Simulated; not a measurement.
An input meant for the cluster B2O3⁺ (charge 1, doublet; atoms displaced at random, 0.03 Å in each coordinate).

```yaml
crystal:
  periodic: [false, false, false]
  atoms:
    - {symbol: B, position_ang: [2.201533, -1.139972, -0.018502]}
    - {symbol: B, position_ang: [-2.280622, 1.090703, 0.118800]}
    - {symbol: O, position_ang: [-4.266937, 2.263462, 0.153984]}
    - {symbol: O, position_ang: [0.007596, -0.045290, -0.009824]}
    - {symbol: O, position_ang: [4.340906, -2.113452, -0.015528]}
basis:
  gaussian: {orbitals: "6-31++G**"}
total_charge: 1
magnetization: {spin_polarized: true, initial_magnetization: 1}
hamiltonian: {xc: {name: HF}}
output: {forces: true}
```

```sh
$ dft run in.yaml --threads 4 --pin off --events-out ev --progress --plain --max-ram 3916MiB
```

It prints (some lines left out):

```
Functional definition: HF
821 factors; integrals over basis functions are off by at most 3.4e-4 eV
mean field evaluation 1: about -7397.0153 eV, gradient 6.2e1 eV
mean field evaluation 2: about -7397.0332 eV, gradient 6.2e1 eV
mean field evaluation 4: about -7414.1205 eV, gradient 2.4e1 eV
mean field evaluation 8: about -7426.2805 eV, gradient 5.7e0 eV
mean field evaluation 16: about -7428.0697 eV, gradient 2.6e-1 eV
mean field evaluation 32: about -7431.7349 eV, gradient 6.0e-1 eV
mean field evaluation 64: about -7431.9141 eV, gradient 1.7e0 eV
mean field evaluation 96: about -7405.1407 eV, gradient 4.4e1 eV
mean field evaluation 128: about -7432.0567 eV, gradient 5.2e-2 eV
mean field evaluation 160: about -7431.8166 eV, gradient 4.8e-1 eV
mean field evaluation 192: about -7432.9148 eV, gradient 4.2e-2 eV
mean field evaluation 224: about -7432.9145 eV, gradient 1.3e-2 eV
mean field evaluation 256: about -7432.9127 eV, gradient 7.2e-2 eV
mean field evaluation 288: about -7432.9145 eV, gradient 7.7e-3 eV
mean field evaluation 320: about -7432.9129 eV, gradient 6.2e-2 eV
mean field evaluation 352: about -7432.9135 eV, gradient 2.4e-2 eV
mean field evaluation 384: about -7432.9124 eV, gradient 1.8e-2 eV
mean field evaluation 416: about -7432.8382 eV, gradient 2.9e0 eV
mean field evaluation 448: about -7432.9124 eV, gradient 5.7e-3 eV
mean field evaluation 480: about -7432.9110 eV, gradient 7.2e-3 eV
mean field evaluation 512: about -7432.9003 eV, gradient 1.4e-1 eV
mean field evaluation 544: about -7432.8779 eV, gradient 1.8e-1 eV
mean field evaluation 576: about -7431.8785 eV, gradient 2.3e-2 eV
mean field evaluation 608: about -7431.2298 eV, gradient 3.1e0 eV
mean field evaluation 640: about -7432.6424 eV, gradient 1.0e0 eV
mean field evaluation 672: about -7432.8201 eV, gradient 2.4e0 eV
mean field evaluation 704: about -7432.8395 eV, gradient 1.1e0 eV
mean field evaluation 736: about -7425.0019 eV, gradient 2.9e1 eV
[...]
mean field evaluation 1184: about -7432.6316 eV, gradient 3.0e0 eV
mean field evaluation 1216: about -7432.9148 eV, gradient 2.1e-3 eV
mean field evaluation 1248: about -7427.7000 eV, gradient 1.1e1 eV
mean field evaluation 1280: about -7432.3425 eV, gradient 6.4e0 eV
mean field evaluation 1312: about -7432.8436 eV, gradient 1.3e-2 eV
mean field evaluation 1344: about -7431.6483 eV, gradient 2.9e-1 eV
mean field evaluation 1376: about -7431.9570 eV, gradient 2.2e0 eV
mean field evaluation 1408: about -7431.9799 eV, gradient 1.9e-1 eV
mean field evaluation 1440: about -7429.5772 eV, gradient 1.1e1 eV
mean field evaluation 1472: about -7432.8798 eV, gradient 6.4e-1 eV
mean field -7432.91479234 eV, -273.1545804080 hartree, gradient 2.9e-10 eV, S^2 3.355484; 11 other end points of the search recorded, 0 dependent functions left out
reference -7432.91479234 eV, -273.1545804080 hartree; 17, 16 occupied and 78, 79 virtual orbitals, 821 factors
Total energy: -7432.91479234 eV, -273.1545804080 hartree
Atom 0 at     2.201533    -1.139972    -0.018502 Å, force    -1.511777     0.749554     0.007748 eV/Å
Atom 1 at    -2.280622     1.090703     0.118800 Å, force     1.012176    -0.572968    -0.030417 eV/Å
Atom 2 at    -4.266937     2.263462     0.153984 Å, force    -0.476795     0.297066     0.004693 eV/Å
Atom 3 at     0.007596    -0.045290    -0.009824 Å, force     0.853444    -0.419173     0.018446 eV/Å
Atom 4 at     4.340906    -2.113452    -0.015528 Å, force     0.122952    -0.054479    -0.000470 eV/Å
Dipole moment:    -1.274968     0.604003     0.054965 e Å
```

In this input the coordinates are in bohr but typed as ångström. The run converged. The result belongs to that input, not to the species as meant.

The 6-31G sets use Cartesian d functions. The charge 1 doublet is spin-contaminated (final ⟨S²⟩ up to 3.36, 0.75 for a pure state).

Timing: the calculation behind this (5 atoms in its input) took 38 s of wall time on 4 threads of Arm Neoverse V2. The host was shared, and the program was a development build.
